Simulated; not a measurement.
A set of 12 reactions (bond dissociation), with CCSD(T)/CBS values in kJ/mol:

```
                                              reaction     ΔE
        `C[CH2][In]([F])[Cl]` → F• + `C[CH2][In][Cl]`•  480.2
               `CCC(C)C(=O)O` → `O=[C]O`• + `C[CH]CC`•  412.7
    `[CH3][SnH2][N]=C=O` → `[CH3]`• + `O=C=[N][SnH2]`•  321.1
                        `CC[SiH2]O` → H• + `CC[SiH]O`•  413.1
                           `FC1CC1` → `[CH]1CC1`• + F•  516.4
        `N[SiH2][S][GeH3]` → `[S][GeH3]`• + `N[SiH2]`•  398.2
           `[CH3][SbH][CH3]` → `[CH2][SbH][CH3]`• + H•  460.1
                      `COB(S)OC` → `CO[B]S`• + `C[O]`•  581.3
                      `CB(N)Cl` → `N[B]Cl`• + `[CH3]`•  462.8
        `[BH2][SnH2][C]#C` → `[BH2]`• + `C#[C][SnH2]`•  326.5
      `[CH3][In]([OH])[F]` → `[CH3]`• + `[OH][In][F]`•  285.0
`O[SiH2]C[SiH](O)Cl` → `[CH2][SiH](O)Cl`• + `O[SiH2]`•  417.3
```

Calculated with an electronic-structure code (gas phase, PBE0-D4/def2-TZVP geometries, no zero-point term in ΔE). CCSD(T)/CBS adds triple-zeta CCSD(T) − MP2 to the extrapolated MP2 energy (def2 sets, frozen cores). This one scheme is used for every species, atoms too. DFT in def2-TZVPP. B3LYP here is the variant with VWN-RPA as its local correlation; programs differ in this. No spin–orbit coupling; open shells (•) take unrestricted orbitals. Spin–orbit coupling would lower the free atoms: a little for F. def2 core potentials past Kr. For Ge, In, Sb, Sn outer-core shells are correlated without core-valence functions, so the limit isn't a true one: a few kJ/mol of doubt a bond, and 10 to 20 or more in all where bonds break to atoms. Scalar relativity is left out up to krypton. One conformer a species, not always the lowest.

Question: Give the mean, mean absolute and largest difference (level minus CCSD(T)/CBS, kJ/mol) for: PBE-D4, r2SCAN-D4, PBE0-D4, B3LYP-D4, B2PLYP, PBE, B3LYP, MP2/def2-TZVPP, SCS-MP2/def2-TZVPP, CCSD/def2-TZVPP, CCSD(T)/def2-TZVPP, HF/def2-QZVPP, SCS-MP2/def2-QZVPP, MP2/CBS(def2). (Estimate.)

Answer: The calculation gave: 
```csv
level,mean,mean absolute,largest
PBE-D4,-20.1,21.8,-37.7
r2SCAN-D4,-32.7,32.7,-45.7
PBE0-D4,-21.1,21.1,-32.5
B3LYP-D4,-26.3,26.3,-37.8
B2PLYP,-21.8,21.8,-31.7
PBE,-26.3,27.6,-46.2
B3LYP,-36.0,36.0,-54.4
MP2/def2-TZVPP,6.0,10.2,25.2
SCS-MP2/def2-TZVPP,0.5,3.4,13.0
CCSD/def2-TZVPP,-19.9,19.9,-33.0
CCSD(T)/def2-TZVPP,-11.4,11.4,-21.1
HF/def2-QZVPP,-128.8,128.8,-185.7
SCS-MP2/def2-QZVPP,7.8,7.8,20.1
MP2/CBS(def2),17.4,19.0,36.3
```

The largest T1 diagnostic in the set is 0.022, for `O=[C]O`• (customary mark 0.045).

CCSD(T)/CBS is a level of theory with its own doubt, and the functionals carry their triple-zeta basis error, so these figures describe this set and don't rank the functionals.

Wall-clock times of runs on species here (3 to 17 atoms): PBE-D4/def2-TZVPP single point (30 runs), 0.45 to 17 s each on 2 to 4 threads, plus one NVIDIA H100 GPU for 3 of the runs; r2SCAN-D4/def2-TZVPP single point (30 runs), 0.9 to 20 s each on 2 to 4 threads, plus one NVIDIA H100 GPU for 3 of the runs; MP2/def2-QZVPP single point (23 runs), 3.3 to 70 s each on 2 to 4 threads, plus one NVIDIA H100 GPU for 5 of the runs; PBE0-D4/def2-TZVP vibrational analysis (25 runs), 1.7 s to 6.4 min each on 2 to 4 threads, plus one NVIDIA H100 GPU for one of the runs. They ran on various AMD EPYC, Arm Neoverse and Intel Xeon processors (where recorded). Some hosts and some GPUs were shared with other jobs. The program was a development build.
